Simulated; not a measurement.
Reactions of C2H6AlClO, SMILES `C[O][Al]([CH3])[Cl]`.

Gas-phase electronic energies from the program, PBE0-D4/def2-TZVP geometries. CBS: MP2 limit from def2 TZ/QZ plus the TZ coupled-cluster correction, frozen cores. This one scheme is used for every species. Functionals use def2-TZVPP. def2 core potentials past Kr. For Se, Sn outer-core shells are correlated without core-valence functions, which leaves a few kJ/mol of doubt a bond. Scalar relativity is left out up to krypton. One conformer a species, not always the lowest.

```json
{"reaction": "`C[O][Al]([CH3])[Cl]` + CH₃OH → `C[O][Al]([Cl])[O]C` + CH₄", "B2PLYP (kcal/mol)": "-31.2", "PBE0-D4 (kcal/mol)": "-28.2", "CCSD/CBS(def2) (kcal/mol)": "-30.4"}
{"reaction": "`C[O][Al]([CH3])[Cl]` + `O[Si](F)(Cl)Cl` → `CO[Si](F)(Cl)Cl` + `C[O][AlH][Cl]`", "B2PLYP (kcal/mol)": "23.6", "PBE0-D4 (kcal/mol)": "24.3", "CCSD/CBS(def2) (kcal/mol)": "24.2"}
{"reaction": "`C[O][Al]([CH3])[Cl]` → `C[CH2][Al]([OH])[Cl]`", "B2PLYP (kcal/mol)": "-8.8", "PBE0-D4 (kcal/mol)": "-9.6", "CCSD/CBS(def2) (kcal/mol)": "-10.0"}
{"reaction": "`C[O][Al]([CH3])[Cl]` + CH₃NH₂ → `C[NH][Al]([CH3])[Cl]` + CH₃OH", "B2PLYP (kcal/mol)": "11.6", "PBE0-D4 (kcal/mol)": "10.3", "CCSD/CBS(def2) (kcal/mol)": "10.9"}
{"reaction": "`C[O][Al]([CH3])[Cl]` → `[AlH2][O]CCCl`", "B2PLYP (kcal/mol)": "64.6", "PBE0-D4 (kcal/mol)": "63.8", "CCSD/CBS(def2) (kcal/mol)": "64.5"}
{"reaction": "`C[O][Al]([CH3])[Cl]` + `FC(F)=CC(F)F` → `C[O][Al]([F])[Cl]` + `C/C(F)=C/C(F)F`", "B2PLYP (kcal/mol)": "-51.2", "PBE0-D4 (kcal/mol)": "-47.3", "CCSD/CBS(def2) (kcal/mol)": "-53.4"}
{"reaction": "`C[O][Al]([CH3])[Cl]` + `[Cl][SnH]([Cl])[SeH]` → `C[Se][SnH]([Cl])[Cl]` + `C[O][AlH][Cl]`", "B2PLYP (kcal/mol)": "11.7", "PBE0-D4 (kcal/mol)": "11.8", "CCSD/CBS(def2) (kcal/mol)": "11.5"}
{"reaction": "`C[O][Al]([CH3])[Cl]` + NH₃ → `C[O][Al]([NH2])[Cl]` + CH₄", "B2PLYP (kcal/mol)": "-21.6", "PBE0-D4 (kcal/mol)": "-19.6", "CCSD/CBS(def2) (kcal/mol)": "-21.2"}
{"reaction": "`C[O][Al]([CH3])[Cl]` + SiH₄ → `C[O][Al]([CH3])[SiH3]` + HCl", "B2PLYP (kcal/mol)": "41.7", "PBE0-D4 (kcal/mol)": "37.5", "CCSD/CBS(def2) (kcal/mol)": "41.0"}
{"reaction": "`C[O][Al]([CH3])[Cl]` → `[CH3][AlH][Cl]` + `C=O`", "B2PLYP (kcal/mol)": "57.5", "PBE0-D4 (kcal/mol)": "60.8", "CCSD/CBS(def2) (kcal/mol)": "59.8"}
```

Give the CCSD(T)/CBS values in the same order. (An estimate is asked.)

The calculation gave: -30.0, 24.5, -10.3, 10.7, 64.2, -52.8, 11.2, -20.8, 40.4, 59.6 kcal/mol.

Largest T1 diagnostic: 0.015, for `C=O`.

Wall times of runs on species here (2 to 14 atoms): PBE0-D4/def2-TZVPP single point (23 runs), 0.2 to 9.5 s each on 2 to 4 threads, plus one NVIDIA H100 GPU for one of the runs; PBE0-D4/def2-TZVP relaxation (23 runs), 0.65 s to 3 min each on 2 to 4 threads, plus one NVIDIA H100 GPU for 2 of the runs; CCSD(T)/def2-TZVPP single point (23 runs), 0.25 s to 10 min each on 2 to 4 threads, plus one NVIDIA H100 GPU for 2 of the runs; PBE0-D4/def2-TZVP vibrational analysis (22 runs), 1.5 s to 4.3 min each on 2 to 4 threads, plus one NVIDIA H100 GPU for one of the runs. They ran on various AMD EPYC, Arm Neoverse and Intel Xeon processors (where recorded). Some hosts and some GPUs were shared, so the times are rough. The program was a development build.
